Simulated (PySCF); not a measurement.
PySCF was given this input:
```python
from pyscf import gto, scf, dft

mol = gto.M(
    atom='''
C    -2.774855   -0.313972   -0.097954
C    -1.297923   -0.138731   -0.036229
C    -0.455407   -1.262716    0.023569
C     0.900400   -1.132818    0.065969
C     1.538052    0.171230    0.051171
O     2.766987    0.306144    0.089950
C     0.635463    1.305806   -0.013121
C    -0.717776    1.139315   -0.054411
H    -3.103074   -1.072292    0.611357
H    -3.064676   -0.655148   -1.093716
H    -3.293680    0.619017    0.106761
H    -0.905899   -2.246078    0.036471
H     1.547925   -1.995488    0.113001
H     1.082270    2.288580   -0.025852
H    -1.366485    2.003572   -0.101598
''',
    basis='sto-3g',
    charge=0,
    spin=1,
    verbose=4,
)

mf = dft.UKS(mol)
mf.xc = 'b3lyp'
mf.grids.atom_grid = (99, 590)
mf.grids.prune = None
mf.kernel()
```

Q: What is the computed total energy (PySCF with B3LYP/STO-3G)?

A: -341.7685 Eh

Q: Predict the nuclear repulsion energy from B3LYP/STO-3G.

A: 332.8399 Eh

Q: Estimate the number of basis functions that B3LYP/STO-3G returns for this input.

A: 47

Q: Estimate the dipole moment that B3LYP/STO-3G returns for this input.

A: 2.53 D

Q: Estimate the Mulliken (on the basis functions themselves) charges in atom order that B3LYP/STO-3G returns for this input.

A: C1 -0.24, C2 0.02, C3 -0.09, C4 -0.08, C5 0.11, O6 -0.18, C7 -0.08, C8 -0.09, H9 0.09, H10 0.09, H11 0.09, H12 0.08, H13 0.09, H14 0.09, H15 0.08

These values belong to the state on which the SCF converged, which isn't shown to be the lowest.
